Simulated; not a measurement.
## Match the barriers

Saddle point of C2H8AlNO, singlet (C₂H₈AlNO ([CH3][O][Al]([CH3])[NH2]) → C₂H₅AlO ([CH3][Al]1[CH2][O]1) + NH₃ (still joined by a long Al–N bond); bonds formed: Al1–C4, N2–H5; bonds broken: C4–H5; bonds weakened to dative contacts: Al1–N2), PBE0-D4/def2-TZVP structure:

```json
{"atom": "Al1", "x (Å)": "-0.1097", "y (Å)": "0.1133", "z (Å)": "-0.3898"}
{"atom": "N2", "x (Å)": "1.6158", "y (Å)": "-0.3620", "z (Å)": "0.2944"}
{"atom": "O3", "x (Å)": "-0.7790", "y (Å)": "-1.3593", "z (Å)": "-0.9665"}
{"atom": "C4", "x (Å)": "-0.7671", "y (Å)": "-1.5842", "z (Å)": "0.4838"}
{"atom": "H5", "x (Å)": "0.6660", "y (Å)": "-1.0136", "z (Å)": "0.8244"}
{"atom": "C6", "x (Å)": "-0.6355", "y (Å)": "1.9646", "z (Å)": "-0.6051"}
{"atom": "H7", "x (Å)": "2.2689", "y (Å)": "-0.9035", "z (Å)": "-0.2565"}
{"atom": "H8", "x (Å)": "2.1177", "y (Å)": "0.2062", "z (Å)": "0.9624"}
{"atom": "H9", "x (Å)": "-0.3734", "y (Å)": "-2.5808", "z (Å)": "0.7159"}
{"atom": "H10", "x (Å)": "-1.7704", "y (Å)": "-1.5107", "z (Å)": "0.9177"}
{"atom": "H11", "x (Å)": "-0.3326", "y (Å)": "2.3379", "z (Å)": "-1.5891"}
{"atom": "H12", "x (Å)": "-1.7209", "y (Å)": "2.0747", "z (Å)": "-0.5363"}
{"atom": "H13", "x (Å)": "-0.1797", "y (Å)": "2.6173", "z (Å)": "0.1446"}
```

Basis: def2-TZVPP, with def2-QZVPP for the basis limit; cores frozen in the correlated methods. Extrapolation: Hartree–Fock as exp(−7.88 √X), correlation as X^−2.97. Four methods, as single points on the PBE0-D4 structures, gave these electronic barriers from the start structure: 2.388, 2.561, 2.768, 3.586 eV.

(1) The methods were, in alphabetical order, HF, MP2, PBE-D4, r2SCAN-D4. Which gave which? (Judge from chemistry; the calculation decides.)

The T1 diagnostic stays at or below 0.014.

## Answers

(1) By the calculation: PBE-D4 2.388; r2SCAN-D4 2.561; MP2 2.768; HF 3.586 eV. For comparison, CCSD(T) at an estimated basis limit (MP2 extrapolated from triple and quadruple zeta, plus CCSD(T) − MP2 in triple zeta) gives 2.819 eV.

Labels in which every atom is bracketed show which atoms are joined, not bond orders.

For scale, one of the runs: CCSD(T)/def2-TZVPP, 278 basis functions, launched by `dft run in.yaml --threads 8 --pin off --events-out ev --progress --plain --max-ram 19148MiB`. Hardware: 8 CPU threads of a Oxide Virtual Turin-like, shared host. Wall time 63 s; peak host memory 7.9 GiB.
